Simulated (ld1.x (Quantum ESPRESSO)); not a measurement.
Cutoff test, Fe, TM

* Element: iron (Fe)
* Generator: ld1.x (Quantum ESPRESSO) 7.5
* Type: norm-conserving Troullier–Martins (Kleinman–Bylander form)
* Functional: PBE
* Relativity: scalar-relativistic
* Frozen core: [Ne]
* Valence charge: 16
* Reference configuration: 3s2 3p6 3d7 4s1 4p0
* Partial waves: 3p (bound): rc 1.05 bohr; 3d (bound): rc 1.25 bohr; 3s (bound): rc 0.70 bohr
* Local potential: the s channel
* Core correction: none

Occupied shells without a wave of their own: 4s. They enter only through the test configuration that unscreens the potential.

The pseudo-atom Hamiltonian at the reference potential is diagonalised in spherical Bessel functions j_l(qr) that vanish at 20 bohr, with q² up to the cutoff. All-electron valence levels (Ry): 3p -4.0898, 4p -0.0638, 3d -0.2803, 3s -6.5767, 4s -0.3127.

How do the lowest levels (Ry) of each channel move with the cutoff, and are there ghosts?

| cutoff (Ry) | p #1 | p #2 | d #1 | s #1 | s #2 | f #1 | f #2 | Σ f·Δε (mRy) |
| --- | --- | --- | --- | --- | --- | --- | --- | --- |
| 8 | -1.3700 | -0.0097 | 0.0566 | -5.2785 | -0.2282 | 0.1091 | 0.2334 | 21360.4 |
| 18 | -2.9737 | -0.0393 | 0.0561 | -5.5309 | -0.2555 | 0.1091 | 0.2334 | 11203.2 |
| 35 | -3.9500 | -0.0599 | 0.0553 | -5.9102 | -0.2725 | 0.1091 | 0.2334 | 4563.2 |
| 55 | -4.0821 | -0.0636 | 0.0484 | -6.3813 | -0.3008 | 0.1091 | 0.2334 | 2752.8 |
| 90 | -4.0881 | -0.0639 | -0.2031 | -6.5415 | -0.3130 | 0.1091 | 0.2334 | 622.9 |
| 140 | -4.0898 | -0.0640 | -0.2796 | -6.5517 | -0.3136 | 0.1091 | 0.2334 | 56.7 |
| 230 | -4.0898 | -0.0640 | -0.2802 | -6.5754 | -0.3150 | 0.1091 | 0.2334 | 3.5 |
| 400 | -4.0898 | -0.0640 | -0.2803 | -6.5767 | -0.3150 | 0.1091 | 0.2334 | 0.0 |

Result: no extra level below or beside the all-electron valence levels (p, d, s, f tested); 10 mRy is reached at 200 Ry and 1 mRy at over 300 Ry.

Time and hardware: the calculation behind this took 1.2 s on one thread (processor not recorded).
